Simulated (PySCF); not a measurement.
HO₂, charge -1, singlet, geometry from GFN2-xTB (a state made from the parent by changing its charge) (in this run its highest filled SCF level lies above zero, so its values depend strongly on the basis, on diffuse functions most of all); SCAN/3-21G (PySCF).

Input for PySCF:
```python
from pyscf import gto, scf, dft

mol = gto.M(
    atom='''
O     0.699419   -0.352857    0.015692
O    -0.551087    0.393866   -0.018706
H    -1.186652   -0.328075    0.024114
''',
    basis='3-21g',
    charge=-1,
    spin=0,
    verbose=4,
)

mf = dft.RKS(mol)
mf.xc = 'scan'
mf.grids.level = 0
mf.kernel()
mf.analyze()
```

### Question
Write the output that PySCF gives for this input, abridged.

### Answer

```
PySCF version 2.14.0

[INPUT] verbose = 4
[INPUT] num. atoms = 3
[INPUT] num. electrons = 18
[INPUT] charge = -1
[INPUT] spin (= nelec alpha-beta = 2S) = 0
[INPUT] symmetry False subgroup None
[INPUT] Mole.unit = angstrom
[INPUT] Symbol           X                Y                Z      unit          X                Y                Z       unit  Magmom
[INPUT]  1 O      0.699419000000  -0.352857000000   0.015692000000 AA    1.321710356317  -0.666803091136   0.029653582347 Bohr   0.0
[INPUT]  2 O     -0.551087000000   0.393866000000  -0.018706000000 AA   -1.041403500808   0.744298869778  -0.035349216886 Bohr   0.0
[INPUT]  3 H     -1.186652000000  -0.328075000000   0.024114000000 AA   -2.242447285167  -0.619971898317   0.045568855768 Bohr   0.0

nuclear repulsion = 29.8876031218618
number of shells = 12
number of NR pGTOs = 33
number of NR cGTOs = 20
basis = 3-21g
ecp = {}

******** <class 'pyscf.dft.rks.RKS'> ********
method = RKS
initial guess = minao
damping factor = 0
level_shift factor = 0
DIIS = <class 'pyscf.scf.diis.CDIIS'>
diis_start_cycle = 1
diis_space = 8
diis_damp = 0
SCF conv_tol = 1e-09
SCF conv_tol_grad = None
SCF max_cycles = 50
direct_scf = True
direct_scf_tol = 1e-13
XC library pyscf.dft.libxc version 7.1.2
    S. Lehtola, C. Steigemann, M. J. T. Oliveira, and M. A. L. Marques,  SoftwareX 7, 1–5 (2018)
XC functionals = scan
    J. Sun, A. Ruzsinszky, and J. P. Perdew,  Phys. Rev. Lett. 115, 036402 (2015)
    J. Sun, A. Ruzsinszky, and J. P. Perdew,  Phys. Rev. Lett. 115, 036402 (2015)
radial grids:
    Treutler-Ahlrichs [JCP 102, 346 (1995); DOI:10.1063/1.469408] (M4) radial grids

becke partition: Becke, JCP 88, 2547 (1988); DOI:10.1063/1.454033
pruning grids: <function nwchem_prune>
grids dens level: 0
symmetrized grids: False
atomic radii adjust function: <function treutler_atomic_radii_adjust>
small_rho_cutoff = 0
Set gradient conv threshold to 3.16228e-05
Initial guess from minao.
tot grids = 2792
init E= -149.950207036155
  HOMO = -0.288819985775485  LUMO = -0.0720683480430755  gap/eV = 5.89811
cycle= 1 E= -149.82095169803  delta_E= 0.129  |g|= 0.756  |ddm|= 1.68
  HOMO = 0.411731462460404  LUMO = 0.415644475832883  gap/eV = 0.10648
cycle= 2 E= -148.37347924092  delta_E= 1.45  |g|= 1.88  |ddm|= 5.96
  HOMO = 0.232608994534727  LUMO = 0.416294469811405  gap/eV = 4.99834
cycle= 3 E= -149.802735435248  delta_E= -1.43  |g|= 0.796  |ddm|= 5.93
  HOMO = 0.193235680905014  LUMO = 0.376952656045402  gap/eV = 4.99919
cycle= 4 E= -149.910266873519  delta_E= -0.108  |g|= 0.271  |ddm|=  0.4
  HOMO = 0.248890589839536  LUMO = 0.380327348587366  gap/eV = 3.57658
cycle= 5 E= -149.929184611976  delta_E= -0.0189  |g|= 0.0434  |ddm|= 0.306
  HOMO = 0.253104652871334  LUMO = 0.382584635938249  gap/eV = 3.52333
cycle= 6 E= -149.929564622992  delta_E= -0.00038  |g|= 0.00743  |ddm|= 0.0448
  HOMO = 0.253857110646015  LUMO = 0.382086474410752  gap/eV = 3.48930
cycle= 7 E= -149.92957533473  delta_E= -1.07e-05  |g|= 0.00281  |ddm|= 0.00714
  HOMO = 0.254145086395224  LUMO = 0.381973136845719  gap/eV = 3.47838
cycle= 8 E= -149.929576767129  delta_E= -1.43e-06  |g|= 0.000202  |ddm|= 0.00193
  HOMO = 0.254181050181563  LUMO = 0.381979085479176  gap/eV = 3.47756
cycle= 9 E= -149.929576775806  delta_E= -8.68e-09  |g|= 1.36e-05  |ddm|= 0.000211
  HOMO = 0.254182966920315  LUMO = 0.381981408837242  gap/eV = 3.47757
cycle= 10 E= -149.929576775872  delta_E= -6.52e-11  |g|= 5.51e-06  |ddm|= 2.73e-05
  HOMO = 0.254182337315655  LUMO = 0.381980334850397  gap/eV = 3.47756
Extra cycle  E= -149.929576775858  delta_E= 1.37e-11  |g|= 1.06e-05  |ddm|= 1.2e-05
converged SCF energy = -149.929576775858
**** SCF Summaries ****
Total Energy =                        -149.929576775857925
Nuclear Repulsion Energy =              29.887603121861815
One-electron Energy =                 -273.333526845788469
Two-electron Energy =                   93.516346948068730
Two-electron Coulomb Energy =          111.295842237791504
DFT Exchange-Correlation Energy =      -17.779495289722778
HOMO-LUMO gap [eV] =                     3.477560643500863
**** MO energy ****
MO #1   energy= -18.4885962087985  occ= 2
MO #2   energy= -18.3545487985312  occ= 2
MO #3   energy= -0.655208052207512 occ= 2
MO #4   energy= -0.367675753948367 occ= 2
MO #5   energy= -0.0807611906990906 occ= 2
MO #6   energy= 0.0292751535779954 occ= 2
MO #7   energy= 0.0646286158892186 occ= 2
MO #8   energy= 0.228712688010551  occ= 2
MO #9   energy= 0.254182337315655  occ= 2
MO #10  energy= 0.381980334850397  occ= 0
MO #11  energy= 0.454572055621211  occ= 0
MO #12  energy= 1.27771750296692   occ= 0
MO #13  energy= 1.72443094987039   occ= 0
MO #14  energy= 1.77463207493928   occ= 0
MO #15  energy= 1.85013974455691   occ= 0
MO #16  energy= 1.91814998700816   occ= 0
MO #17  energy= 1.98337987713719   occ= 0
 ** Mulliken pop on meta-lowdin orthogonal AOs  **
 ** Mulliken pop  **
pop of  0 O 1s            1.99979
pop of  0 O 2s            1.92657
pop of  0 O 3s            0.00431
pop of  0 O 2px           1.12834
pop of  0 O 2py           1.67009
pop of  0 O 2pz           1.99654
pop of  0 O 3px           0.00228
pop of  0 O 3py           0.00275
pop of  0 O 3pz           0.00287
pop of  1 O 1s            1.99973
pop of  1 O 2s            1.75700
pop of  1 O 3s            0.00443
pop of  1 O 2px           1.20281
pop of  1 O 2py           1.51389
pop of  1 O 2pz           1.99668
pop of  1 O 3px           0.00236
pop of  1 O 3py           0.00076
pop of  1 O 3pz           0.00162
pop of  2 H 1s            0.77642
pop of  2 H 2s            0.01077
 ** Mulliken atomic charges  **
charge of    0O =     -0.73354
charge of    1O =     -0.47927
charge of    2H =      0.21281

WARN: System has nonzero charge -1; the dipole moment is origin-dependent.
Location of origin: [0. 0. 0.]

Dipole moment(X, Y, Z, Debye): -2.48842, -0.47687,  0.03661
```
